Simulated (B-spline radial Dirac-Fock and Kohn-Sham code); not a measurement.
Level of theory: relativistic Hartree-Fock (Dirac-Fock) wave functions, averaged over the configuration; a radial B-spline solver.

Question: This computed X-ray form factor belongs to an atom or ion in its tabulated ground configuration. Which?

```
sin θ/λ (Å⁻¹)      f₀
         0.06  24.989
         0.08  24.980
         0.15  24.931
         0.23  24.838
         0.36  24.606
          0.7  23.556
         1.68  18.095
         3.24   9.570
         4.04   7.234
```

Answer: Fr⁶²⁺, with 25 electrons in [Ar] 3d7. f₀ tends to the number of electrons as s goes to zero, which the first rows give only roughly, and the rate of fall reflects the nuclear charge, 87.
